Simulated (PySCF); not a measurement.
Method: core-valence-separated Tamm–Dancoff BHandHLYP/aug-pcX-1 (pcseg-1 on H) in PySCF, non-relativistic, gas phase, PBE0-D3(BJ)/def2-SVP geometry. No shift to experiment was applied.

Main lines of an unknown, eV (oscillator strength): C K: 284.1 (0.059), 284.2 (0.061), 284.4 (0.065), 284.5 (0.067), 286.9 (0.008); N K: 397.1 (0.065), 397.4 (0.065), 398.1 (0.062), 398.3 (0.062). Listed: the first five lines at most of each edge with a tenth or more of its strongest line's intensity; roots within 0.03 eV on the same or equivalent atoms are summed. Only the lowest roots were sought, and the top ones are left out.

Task: Which candidate gives them?
A. `B1NCCN1`
B. `[BH3-][N+]#CCC#N`

Result: B. 

- `[BH3-][N+]#CCC#N`: C K: 284.1 (0.059), 284.2 (0.061), 284.4 (0.065), 284.5 (0.067), 286.9 (0.008); N K: 397.1 (0.065), 397.4 (0.065), 398.1 (0.062), 398.3 (0.062). First C line listed at 284.1 eV, hole on the nitrile carbon (1s→π*); first N line listed at 397.1 eV, hole on the nitrile nitrogen (1s→π*).
- `B1NCCN1`: C K: 286.2 (0.032), 286.7 (0.058), 287.2 (0.020); N K: 399.2 (0.029), 399.7 (0.043), 400.6 (0.005), 400.9 (0.011), 401.3 (0.014). First C line listed at 286.2 eV, hole on the sp3 carbon bound to nitrogen; first N line listed at 399.2 eV, hole on the boron-bound nitrogen.

One conformer each; other structures than these candidates weren't tested.

Run times: of two timed runs behind this (inputs of 11 to 12 atoms), the shorter needed 11 s of wall time and the longer 44 s, on one thread of Arm Neoverse V2 (where recorded). Some hosts were shared, so the times are rough.
